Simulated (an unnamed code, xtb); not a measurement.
One start, two levels: CH9NSi2 (intended: SMILES C[Si@H](N)[SiH3]), every atom displaced at random, sigma 0.10 A.

```xyz
13

C      1.2292    -1.0613     0.5171
Si     0.0400     0.3670     0.4986
N     -1.5088     0.0772     1.2921
Si    -0.3496     0.6171    -1.6631
H      0.6256    -1.8213    -0.1050
H      1.3286    -1.4178     1.6496
H      2.0210    -1.0356     0.1094
H      0.8669     1.4309     1.1143
H     -1.9883     0.8804     1.2348
H     -1.1377    -0.1102     2.2733
H     -0.8931    -0.5461    -2.4389
H     -1.2589     1.8698    -1.8583
H      1.0254     0.7498    -2.6237
```
Charge 0, spin multiplicity 1.

With GFN2-xTB (xtb) the first stationary point (very flat minimum (lowest mode 17 cm⁻¹; its symmetry is not resolved)) lies 221.4 kJ/mol below the start; the intended bonds are there; point group C1.

**Question.** What does PBE0/def2-TZVP, restricted in the unnamed code give from the same start?

**Answer.** The same connectivity: the first stationary point (minimum) lies 233.4 kJ/mol below the start; the intended bonds are there; point group C1.
Bond lengths (Å): C1–Si2 1.870, C1–H5 1.092, C1–H6 1.094, C1–H7 1.093, Si2–N3 1.728, Si2–Si4 2.347, Si2–H8 1.500, N3–H9 1.008, N3–H10 1.009, Si4–H11 1.490, Si4–H12 1.491, Si4–H13 1.490; angles (°): Si2–C1–H5 111.1, Si2–C1–H6 110.6, Si2–C1–H7 110.7, H5–C1–H6 108.2, H5–C1–H7 108.6, H6–C1–H7 107.5, C1–Si2–N3 108.5, C1–Si2–Si4 112.4, C1–Si2–H8 107.2, N3–Si2–Si4 107.3, N3–Si2–H8 114.4, Si4–Si2–H8 107.1, Si2–N3–H9 119.5, Si2–N3–H10 119.2 (the first ones only).  Bonds are judged by distance (1.2 times the sum of covalent radii, 1.32 for bridging hydrogen, 1.5 where pieces are held stiffly; atoms across a flat four-ring of two O, N, S or halogen bridges, and doubly bridged s-block atoms, are not joined).
